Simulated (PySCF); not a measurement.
Phenyldichloroborane, C₆H₅BCl₂.
Z-matrix (Å and degrees, PBE0-D3(BJ)/def2-TZVP geometry), rows numbered from 1:
```
Cl
B   1  1.7535
Cl  2  1.7533  1  116.89
C   2  1.5409  1  121.54  3   179.95
C   4  1.4006  2  120.95  1  -179.85
C   5  1.3835  4  121.04  2   179.95
C   6  1.3882  5  119.87  4     0.02
C   7  1.3882  6  120.09  5     0.00
C   8  1.3834  7  119.89  6    -0.02
H   5  1.0837  4  119.25  2    -0.04
H   6  1.0837  5  120.04  4  -179.99
H   7  1.0843  6  119.95  5  -179.99
H   8  1.0837  7  120.08  6   179.95
H   9  1.0836  4  119.25  2     0.04
```

Computed with PySCF at wB97X-D/pcSseg-2, non-relativistic, on one gas-phase PBE0-D3(BJ)/def2-TZVP geometry that isn't relaxed in the solvent. The solvent is an IEF-PCM continuum (cavity from Bondi-type radii × 1.2). Specific hydrogen bonds and non-electrostatic terms are outside this model.

Gas phase at wB97X-D/pcSseg-2: HOMO -9.50 eV, LUMO -0.42 eV, dipole 2.54 D.

Problem. What does the continuum do to the energy, the frontier levels and the dipole at wB97X-D/pcSseg-2 in chloroform?

Solution. 
```json
{"solvent": "chloroform", "ε": "4.711", "E(solvent) − E(gas) (kcal/mol)": "-1.86", "polarisation term (kcal/mol)": "-2.05", "distortion of the solute (kcal/mol)": "0.19", "HOMO (eV)": "-9.39", "LUMO (eV)": "-0.37", "dipole (D)": "3.09"}
```

The polarisation term is half the interaction of the solute with the surface charges that it induces; the rest is the cost of distorting the solute's density. The sum is the electrostatic part of solvation alone.

Problem. Which radius a makes the point-dipole formula ΔE = −[(ε − 1)/(2ε + 1)]·μ²/a³ give the value in chloroform, with the gas-phase dipole?

Solution. μ = 0.998 au and |ΔE| = 0.00296 Eh give a = 2.61 Å; the farthest nucleus lies 3.61 Å from the centroid of the nuclei, so such a sphere wouldn't even hold the nuclei. The formula assumes a rigid point dipole at the centre of a sphere.

Note: wB97X-D ran without an empirical dispersion term, which enters the total energy and its gradient alone.

Time and hardware: of two timed runs behind this (wB97X-D/pcSseg-2 NMR shielding; inputs of 14 atoms), the shorter took 3.5 min of wall time and the longer 3.7 min, on 2 threads of Intel Xeon at 2.5 GHz. The hosts were shared with other jobs, which can slow a run.
